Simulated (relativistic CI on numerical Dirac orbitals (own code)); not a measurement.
**Electric-dipole transitions in Ts LXXXVIII**

These numbers are calculated, not measured: Dirac-Coulomb-Breit CI, KLI orbitals optimised for each configuration, model QED, unscaled Slater integrals (own radial code, finite nucleus).

CI space (outside the closed core [Ar]): 3d10 4s2, 3d10 4s 4p, 3d10 4p2, 3d10 4s 4d, 3d10 4s 4f, 3d10 4d2, 3d10 4f2, 3d10 4p 4d, 3d10 4p 4f, 3d10 4d 4f, 3d10 4s 5s, 3d10 4s 5p, 3d10 4s 5d, 3d10 4s 5f, 3d10 4s 5g, 3d9 4s2 4p, 3d10 4s 6s, 3d10 4s 6p, 3d10 4s 6d, 3d10 4s 6f, 3d9 4s2 4d, 3d10 4s 7s, 3d9 4s2 4f, 3d9 4s2 5s, 3d9 4s2 5p, 3d9 4s2 5d. Double excitations out of closed p, d and f shells are left out; levels of such configurations are missing from the list, as are those of other unlisted configurations, and high levels can miss mixing partners. These lack a partner that the ground configuration has and come out too high: 3d9 4s2 4p, 3d9 4s2 4d, 3d9 4s2 4f, 3d9 4s2 5s, 3d9 4s2 5p.

```csv
λ vac (nm),Lower,Upper,A (s⁻¹),log gf,S velocity/length
0.17514,3d10 4s2 1S_0 [1],3d9 4s2 4f 1P°_1 [164],2.98e+15,0.61,0.95
0.18832,3d10 4s2 1S_0 [1],3d9 4s2 4f 1P°_1 [154],2.77e+15,0.65,0.95
0.40954,3d10 4s 4d 3D_2 [10],3d10 4s 5f 3F°_3 [98],1.43e+14,0.40,0.98
0.43350,3d10 4s 4d 3D_3 [12],3d10 4s 5f 3F°_4 [99],1.63e+14,0.62,0.98
0.43570,3d10 4s 4d 1D_2 [13],3d10 4s 5f 1F°_3 [100],1.54e+14,0.49,0.98
0.47248,3d10 4s 4f 3F°_2 [17],3d10 4s 5g 3G_3 [103],2.67e+14,0.80,0.98
0.47282,3d10 4s 4f 3F°_3 [18],3d10 4s 5g 3G_4 [104],2.80e+14,0.93,0.98
0.48194,3d10 4s 4f 3F°_4 [19],3d10 4s 5g 3G_5 [105],2.86e+14,1.04,0.98
0.48306,3d10 4s 4f 1F°_3 [20],3d10 4s 5g 1G_4 [106],2.75e+14,0.94,0.98
0.78041,3d10 4s 4p 3P°_1 [3],3d10 4s 4d 3D_2 [10],6.95e+13,0.50,1.01
0.78127,3d10 4p2 1D_2 [8],3d10 4p 4d 3F°_3 [30],3.43e+13,0.34,1.02
0.78182,3d10 4p2 3P_0 [4],3d10 4p 4d 3D°_1 [14],6.93e+13,0.28,1.03
0.78475,3d10 4p 4f 3G_4 [24],3d10 4d 4f 3H°_5 [62],4.86e+13,0.69,1.05
0.78958,3d10 4p 4f 3G_3 [21],3d10 4d 4f 3H°_4 [56],5.03e+13,0.63,1.04
0.82249,3d10 4s 4p 3P°_2 [5],3d10 4p2 3P_2 [25],4.54e+13,0.36,1.01
0.82774,3d10 4s2 1S_0 [1],3d10 4s 4p 1P°_1 [6],6.06e+13,0.27,0.94
0.83236,3d10 4s 4d 3D_2 [10],3d10 4p 4d 3F°_3 [30],6.15e+13,0.65,1.01
0.83307,3d10 4s 4f 3F°_4 [19],3d10 4p 4f 3G_5 [49],4.23e+13,0.68,1.01
0.83895,3d10 4s 4d 3D_3 [12],3d10 4p 4d 3F°_4 [31],4.45e+13,0.63,1.01
0.83899,3d10 4s 4p 1P°_1 [6],3d10 4p2 3P_2 [25],4.53e+13,0.38,1.01
```

Terms are leading LS components. Brackets give the number of a level in order of energy, since labels repeat. The list gives strong lines, with weight on those to low levels, among the lowest 194 of 202 levels, so that lines to higher ones, which can be the strongest, are missing. Levels whose partners in the same complex of configurations lie outside the list can be far off, and so can their lines. Rates are taken at the computed energies, electric ones in the length gauge. A velocity-to-length ratio far from 1 marks an uncertain rate.

At this charge energies of transitions that change n are usually good to better than 1 %, and those within a shell (Δn = 0) to a few per cent.

LS names give the leading component of a level, which can be under half, so a name can repeat, a term be missing and a line seem to break the LS rules.

Run time: the calculation behind this needed 2.4 s of wall time on one thread of Arm Neoverse V1. The host was shared with other jobs.
